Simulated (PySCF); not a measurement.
All values below come from B3LYP-D3(BJ)/def2-TZVP // PBE0-D3(BJ)/def2-SVP (PySCF). Gas-phase values, no solvent. B3LYP has the VWN-RPA correlation part, as in Gaussian. Delta-SCF ions had no search for a lower state. 

Reference species (SMILES): `Clc1cc2cccccc-2c1` (neutral, multiplicity 1).

- vertical ionisation energy (Delta-SCF): 7.55 eV
- dipole moment: 2.68 D

Changed species: `Clc1ccccc2cccc1-2`.

Problem. Give the shifts of the vertical ionisation energy (Delta-SCF) and dipole moment.

Solution. the vertical ionisation energy (Delta-SCF) decreases by 0.07 eV, to 7.48 eV; the dipole moment decreases by 0.87 D, to 1.81 D.
